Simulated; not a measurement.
All-electron atom: Cs33+ in [Ar] 3d2 4p2 (not the ground configuration).

All-electron calculation, Dirac Kohn-Sham, AM05, spin-unpolarised, spherical densities, finite nucleus; open shells fill j = l - 1/2 first; Fermi nuclear charge, rms radius 4.8041 fm. Program: a radial shooting solver on a logarithmic mesh with Libxc functionals.

Energy parts (Ry):
total: -13908.0986
kinetic: 14918.6419
electron-nucleus: -31118.8318
Hartree: 2549.5494
exchange-correlation: -257.4582

Orbitals (lengths in bohr, moments of r in powers of bohr; <r^-3> diverges for s and p1/2; r(max) is where P^2 peaks):
orbital  occ.  eigenvalue (Ry)      <r^4>  <r^-3>   r(max)  small-component weight
1s1/2       2        -2749.260  2.252e-06       -  0.01680                4.11e-02
2s1/2       2        -532.6261  0.0003629       -  0.09483                8.97e-03
2p1/2       2        -509.3238  0.0002293       -  0.07254                8.97e-03
2p3/2       4        -483.1736  0.0002776    5991  0.07746                8.50e-03
3s1/2       2        -188.3138    0.01160       -   0.2613                3.14e-03
3p1/2       2        -179.3685    0.01031       -   0.2464                3.09e-03
3p3/2       4        -173.3388    0.01173    1419   0.2559                2.97e-03
3d3/2       2        -159.3380   0.007719   239.7   0.2014                2.85e-03
3d5/2       0        -157.9484   0.008027   220.7   0.2040                2.81e-03
4s1/2       0        -93.25908     0.1521       -   0.5417                1.45e-03
4p1/2       2        -89.47905     0.1508       -   0.5359                1.42e-03
4p3/2       0        -87.38888     0.1655   497.5   0.5502                1.38e-03
4d3/2       0        -81.63755     0.1502   83.96   0.5235                1.31e-03
4d5/2       0        -81.15218     0.1541   76.91   0.5275                1.30e-03

The highest occupied level is 4p1/2 at -1217.4 eV. The configuration is held as typed, so some empty levels lie below it. Summed over all electrons, <r^2> = 1.583 bohr^2, which gives a Langevin (diamagnetic) susceptibility term of -1.25 x 10^-6 cm^3/mol. The electron density at the nucleus is 2.954e+05 e/bohr^3. The density falls to 0.001 e/bohr^3 at r = 1.20 bohr.

Run on one thread of a shared host, so times are rough (Arm Neoverse V2): 0.08 s of CPU time, 0.08 s wall, 13 iterations on 2189 mesh points.
